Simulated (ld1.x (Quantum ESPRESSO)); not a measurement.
The numbers below are computed, except where a source is named.
# Hardness and transferability of assorted potentials

Generated with ld1.x 7.5 (TM, RRKJ, ultrasoft, PAW), atompaw 4.2 or ONCVPSP 4.0.1. The cutoff is in Ry: for ld1.x and atompaw files where the sum of valence levels is converged to 10 mRy in a Bessel basis, for ONCV files where the hardest occupied wave has 1 mHa per electron of residual kinetic energy. The error is the largest all-electron minus pseudo excitation energy over each file’s own test configurations (ionisations up to +4, promotions, holes and added fractions of an electron), all of which were solved. The labels leave out finer settings (local radius, basis sizes, second energies), which also bear on the numbers. Spin-polarised tests are not counted. The rows are a selection from randomly drawn settings: files with unsolved tests, undetermined cutoffs or missed reference levels are left out.

A true bound ghost makes a file unfit for plane-wave use even where its test errors are small: the radial tests pick states by their node count and pass the ghost by.

| element | potential | cutoff (Ry) | largest error (meV) | bound ghosts |
| --- | --- | --- | --- | --- |
| B | PAW, PBEsol, scalar-relativistic, rc 1.45/3.55 (sp), local smoothed, core correction yes, reference 2s2 2p1 | 6 | -179 | none |
| Po | TM semilocal, PBE, scalar-relativistic, rc 1.35/2.05/1.40 (spd), local s, core correction yes, reference 5d10 6s2 6p4 | 120 | -113 | none |
| At | TM, PBE, scalar-relativistic, rc 1.55/2.25/1.25 (spd), local p, core correction yes, reference 5d10 6s1 6p6 | 100 | -225 | none |
| Fr | TM, PBE, fully relativistic, rc 4.20/4.20/4.20 (spd), local s, core correction no, reference 6d0 7s0.75 7p0.25 | 6 | +94 | p3/2 |

Task: Fill in the row for Rn: TM, PBE, scalar-relativistic, rc 1.60/1.90/1.25 (spd), local p, core correction yes, reference 5d10 6s2 6p5.5.

Result: cutoff 100 Ry, largest error -305 meV, bound ghosts: none.

Task: Fill in the row for Co: TM semilocal, LDA (PZ), scalar-relativistic, rc 1.85/2.25/1.05 (spd), local s, core correction yes, reference 3d7 4s1 4p0.

Result: cutoff 180 Ry, largest error -1237 meV, bound ghosts: none.

Task: Fill in the row for Ga: ultrasoft, Wu–Cohen, scalar-relativistic, rc 2.05/2.35 (sp), local smoothed, core correction yes, reference 4s1 4p2.

Result: cutoff 6 Ry, largest error -111 meV, bound ghosts: none.

Time and hardware: 7 timed runs behind this took 1.7 to 1.8 s of wall time each (median 1.7 s), on one thread (processor not recorded).
